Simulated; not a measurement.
`[CH3][Al]([C]#N)[C]#N` + `F[SiH](F)Cl` → `[CH3][AlH][C]#N` + `N#C[Si](F)(F)Cl`  (redistribution)

Computed with an electronic-structure code on PBE0-D4/def2-TZVP structures; ΔE is electronic, products minus reactants. CBS: MP2 limit from def2 TZ/QZ plus the TZ coupled-cluster correction, frozen cores. This one scheme is used for every species. DFT in def2-TZVPP. HSE06 is defined as in plane-wave codes.

`[CH3][Al]([C]#N)[C]#N`:

Cartesian coordinates in Å:
```
C -0.307 -1.490 -0.203
Al 0.062 0.378 0.050
C -1.304 1.726 0.212
N -2.154 2.501 0.305
C 1.856 1.070 0.167
N 2.946 1.443 0.232
H -1.377 -1.696 -0.256
H 0.116 -2.080 0.617
H 0.161 -1.853 -1.123
```

`F[SiH](F)Cl`:

```xyz
5

F    -0.815    0.382    1.312
Si    0.050   -0.052    0.067
F     1.347    0.845    0.051
Cl   -1.006    0.289   -1.619
H     0.424   -1.463    0.189
```

`[CH3][AlH][C]#N`:

Cartesian coordinates in Å:
```
C -0.804 -1.007 -0.086
Al 0.025 0.719 -0.361
C 1.632 1.140 0.651
N 2.585 1.375 1.258
H -1.831 -0.889 0.274
H -0.869 -1.561 -1.028
H -0.261 -1.623 0.634
H -0.477 1.846 -1.342
```

`N#C[Si](F)(F)Cl`:

```xyz
6

N    -0.846   -1.653    1.606
C    -0.484   -0.864    0.851
Si    0.118    0.377   -0.347
F    -0.184    1.801    0.232
F    -0.680    0.194   -1.683
Cl    2.078    0.144   -0.660
```

(1) Is it downhill or uphill in electronic energy at CCSD(T)/CBS, and by how much? (Estimate.)

(2) What do these levels give: LDA (SPW92), PBE-D4, BLYP-D4, PBE0-D4, HSE06-D4, r2SCAN, r2SCANh, BHLYP, HF/def2-SVP, HF/def2-TZVPP, MP2/def2-TZVPP, SCS-MP2/def2-TZVPP? (An estimate is asked.)

Largest T1 diagnostic among the species: 0.013.

Answers

(1) Computed: Uphill: ΔE = +47.6 kJ/mol.

(2) Computed: LDA (SPW92) 39.1, PBE-D4 42.2, BLYP-D4 43.5, PBE0-D4 43.7, HSE06-D4 43.8, r2SCAN 45.3, r2SCANh 45.7, BHLYP 49.2, HF/def2-SVP 53.5, HF/def2-TZVPP 50.9, MP2/def2-TZVPP 47.1, SCS-MP2/def2-TZVPP 47.2 kJ/mol.

Leaving LDA and LC-ωPBE aside and taking each functional with its dispersion term where it has one, the values, not all of them listed here, spread over 13.6 kJ/mol, from B97M-V to B2PLYP. LDA lies −5.1 kJ/mol from PBE without D4. The D4 term adds −3.3 kJ/mol with B3LYP and −1.6 kJ/mol with PBE0; it sums over pairs of atoms, weighted by their polarisabilities, and B3LYP, whose exchange is more repulsive, gets the larger term.

B3LYP here is the variant with VWN-RPA as its local correlation; programs differ in this.

Wall-clock times of runs on species here (5 to 9 atoms): BLYP-D4/def2-TZVPP single point (4 runs), 1.1 to 2.5 s each on 2 to 4 threads; LC-wPBE/def2-TZVPP single point (2 runs), 1.5 to 2.7 s each on 2 to 4 threads; PBE0-D4/def2-TZVPP single point (4 runs), 1.5 to 3.4 s each on 2 to 4 threads; HSE06-D4/def2-TZVPP single point, 3.8 s on 2 threads; PBE0-D4/def2-TZVP relaxation (4 runs), 14 to 26 s each on 2 to 4 threads; PBE0-D4/def2-TZVP vibrational analysis (4 runs), 39 to 73 s each on 2 to 4 threads. They ran on various AMD EPYC, Arm Neoverse and Intel Xeon processors (where recorded). Some hosts were shared, and the program was a development build.
